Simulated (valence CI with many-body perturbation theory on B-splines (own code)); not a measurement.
## Rn III: electric-dipole lines

Computed by configuration interaction combined with many-body perturbation theory (CI+MBPT): six valence electrons over a frozen Dirac-Fock core [Xe] 4f14 5d10, a basis of 9 s, 9 p, 8 d, 6 f, 3 g, 1 h functions for each j, with the one-electron correlation potential Σ1 (screened to all orders), the two-electron term Σ2, the three-electron term Σ3, Breit, model QED; selected single and double excitations, second order for the rest, scaled by the run's own slope (own B-spline code, finite nucleus).

No measured spectrum was set against this ion. As an estimate, levels hold to about 250 cm⁻¹ or 0.2 % of their energy and the worst to 1 %, as in measured heavy ions of charge 2 to 7. Among the levels kept, up to 1000 cm⁻¹ of a level comes from second order outside the variational space, and about a tenth of that is noise between levels of different J, which matters for small intervals.

Lines 101 to 135 of 135 in falling wavelength, among levels below 143107 cm⁻¹, chosen from the strongest by gf and those to the six lowest levels. Wavelengths and rates use the calculated energies, so an error of 200 cm⁻¹ moves a line at 99.21 nm by 0.2 % and its rate by three times that or more. Electric multipoles are in the length gauge, E1 and E2 with the static RPA response of the core. Weak lines are less certain than strong ones. Lines between different terms over intervals too small for the method are left out, as are lines whose strength nearly cancels. The highest levels of a list are the least certain.

Levels are named by their leading jj configuration (3d3/2^4 stands for four electrons in 3d with j = 3/2), which in mixed levels can hold well under half, so a name can repeat and another be missing. Letters in brackets count levels of one name in rising energy.

| λ vac (nm) | Upper | Lower | A (s⁻¹) | log gf | Branch % |
| --- | --- | --- | --- | --- | --- |
| 99.21 | (6s^2 6p1/2 6p3/2^2 7s) J=2 [a] | (6s^2 6p1/2 6p3/2^3) J=1 | 1.06e+08 | -1.11 | 13.8 |
| 98.19 | (6s^2 6p1/2 6p3/2^2 7s) J=3 | (6s^2 6p1/2 6p3/2^3) J=2 | 1.74e+08 | -0.76 | 20.4 |
| 97.85 | (6s^2 6p1/2 6p3/2^2 7s) J=2 [b] | (6s^2 6p1/2 6p3/2^3) J=2 | 6.50e+08 | -0.33 | 90.0 |
| 97.08 | (6s^2 6p1/2 6p3/2^2 7s) J=1 | (6s^2 6p1/2 6p3/2^3) J=1 | 8.44e+08 | -0.45 | 61.9 |
| 97.01 | (6s^2 6p1/2 6p3/2^2 6d3/2) J=0 | (6s^2 6p1/2 6p3/2^3) J=1 | 2.56e+08 | -1.44 | 100.0 |
| 96.87 | (6s^2 6p1/2^2 6p3/2 7s) J=2 | (6s^2 6p1/2^2 6p3/2^2) J=2 | 1.11e+09 | -0.11 | 99.9 |
| 96.66 | (6s^2 6p1/2 6p3/2^2 6d5/2) J=1 | (6s^2 6p1/2 6p3/2^3) J=2 | 7.81e+08 | -0.48 | 36.9 |
| 96.51 | (6s^2 6p1/2 6p3/2^2 6d3/2) J=2 | (6s^2 6p1/2 6p3/2^3) J=1 | 1.31e+07 | -2.04 | 2.5 |
| 95.57 | (6s^2 6p1/2^2 6p3/2 6d3/2) J=2 | (6s^2 6p1/2^2 6p3/2^2) J=2 | 1.16e+07 | -2.10 | 85.1 |
| 95.49 | (6s^2 6p1/2^2 6p3/2 7s) J=1 | (6s^2 6p1/2^2 6p3/2^2) J=2 | 1.97e+09 | -0.09 | 95.8 |
| 94.14 | (6s^2 6p1/2^2 6p3/2 6d3/2) J=3 | (6s^2 6p1/2^2 6p3/2^2) J=2 | 2.19e+08 | -0.69 | 99.9 |
| 93.64 | (6s^2 6p1/2 6p3/2^2 6d3/2) J=1 [b] | (6s^2 6p1/2 6p3/2^3) J=1 | 1.90e+08 | -1.12 | 19.6 |
| 93.45 | (6s^2 6p1/2^2 6p3/2 6d3/2) J=1 | (6s^2 6p1/2^2 6p3/2^2) J=2 | 1.15e+07 | -2.35 | 8.6 |
| 92.42 | (6s^2 6p1/2 6p3/2^2 7s) J=2 [b] | (6s^2 6p1/2 6p3/2^3) J=1 | 5.47e+07 | -1.46 | 7.6 |
| 91.81 | (6s^2 6p1/2^2 6p3/2 6d5/2) J=2 | (6s^2 6p1/2^2 6p3/2^2) J=2 | 9.05e+08 | -0.24 | 99.5 |
| 91.36 | (6s^2 6p1/2 6p3/2^2 6d5/2) J=1 | (6s^2 6p1/2 6p3/2^3) J=1 | 9.21e+08 | -0.46 | 43.5 |
| 91.02 | (6s^2 6p1/2^2 6p3/2 6d5/2) J=1 | (6s^2 6p1/2^2 6p3/2^2) J=0 | 2.84e+09 | 0.03 | 71.6 |
| 90.62 | (6s^2 6p1/2 6p3/2^2 6d5/2) J=0 | (6s^2 6p1/2 6p3/2^3) J=1 | 1.61e+09 | -0.70 | 100.0 |
| 84.33 | (6s^2 6p1/2^2 6p3/2 6d5/2) J=3 | (6s^2 6p1/2^2 6p3/2^2) J=2 | 4.57e+09 | 0.53 | 100.0 |
| 83.09 | (6s^2 6p1/2 6p3/2^2 6d3/2) J=1 [a] | (6s^2 6p1/2^2 6p3/2^2) J=0 | 9.06e+07 | -1.55 | 85.4 |
| 82.82 | (6s^2 6p1/2^2 6p3/2 6d5/2) J=1 | (6s^2 6p1/2^2 6p3/2^2) J=2 | 1.12e+09 | -0.46 | 28.3 |
| 80.77 | (6s^2 6p1/2 6p3/2^2 7s) J=1 | (6s^2 6p1/2^2 6p3/2^2) J=0 | 1.72e+08 | -1.30 | 12.6 |
| 78.75 | (6s 6p1/2^2 6p3/2^3) J=2 | (6s^2 6p1/2^2 6p3/2^2) J=2 | 4.20e+08 | -0.71 | 98.0 |
| 78.38 | (6s^2 6p1/2 6p3/2^2 6d3/2) J=1 [b] | (6s^2 6p1/2^2 6p3/2^2) J=0 | 6.89e+08 | -0.72 | 70.7 |
| 76.77 | (6s^2 6p1/2 6p3/2^2 6d5/2) J=1 | (6s^2 6p1/2^2 6p3/2^2) J=0 | 3.27e+08 | -1.06 | 15.4 |
| 76.21 | (6s^2 6p1/2 6p3/2^2 6d3/2) J=1 [a] | (6s^2 6p1/2^2 6p3/2^2) J=2 | 1.54e+07 | -2.40 | 14.5 |
| 75.49 | (6s^2 6p1/2 6p3/2^2 7s) J=2 [a] | (6s^2 6p1/2^2 6p3/2^2) J=2 | 5.98e+08 | -0.59 | 78.1 |
| 74.25 | (6s^2 6p1/2 6p3/2^2 7s) J=1 | (6s^2 6p1/2^2 6p3/2^2) J=2 | 1.04e+08 | -1.59 | 7.6 |
| 73.92 | (6s^2 6p1/2 6p3/2^2 6d3/2) J=2 | (6s^2 6p1/2^2 6p3/2^2) J=2 | 5.07e+08 | -0.68 | 96.5 |
| 73.61 | (6s^2 6p1/2 6p3/2^2 6d5/2) J=3 | (6s^2 6p1/2^2 6p3/2^2) J=2 | 7.07e+08 | -0.40 | 96.5 |
| 72.56 | (6s^2 6p1/2 6p3/2^2 6d3/2) J=3 | (6s^2 6p1/2^2 6p3/2^2) J=2 | 3.36e+06 | -2.73 | 23.0 |
| 72.22 | (6s^2 6p1/2 6p3/2^2 6d3/2) J=1 [b] | (6s^2 6p1/2^2 6p3/2^2) J=2 | 1.10e+07 | -2.59 | 1.1 |
| 71.67 | (6s^2 6p1/2 6p3/2^2 7s) J=3 | (6s^2 6p1/2^2 6p3/2^2) J=2 | 6.76e+08 | -0.44 | 79.6 |
| 71.49 | (6s^2 6p1/2 6p3/2^2 7s) J=2 [b] | (6s^2 6p1/2^2 6p3/2^2) J=2 | 1.72e+07 | -2.18 | 2.4 |
| 70.86 | (6s^2 6p1/2 6p3/2^2 6d5/2) J=1 | (6s^2 6p1/2^2 6p3/2^2) J=2 | 8.88e+07 | -1.70 | 4.2 |

(1) How does gf follow from A for the line at 73.61 nm?

Results:

(1) gf = 1.4992 × (2J+1)_upper × A / σ², with σ = 135850 cm⁻¹ and 2J+1 = 7: gf = 0.402.

Timing: the calculation behind this took 29 min of wall time on one thread of Intel Xeon at 2.3 GHz. The host was shared with other jobs.
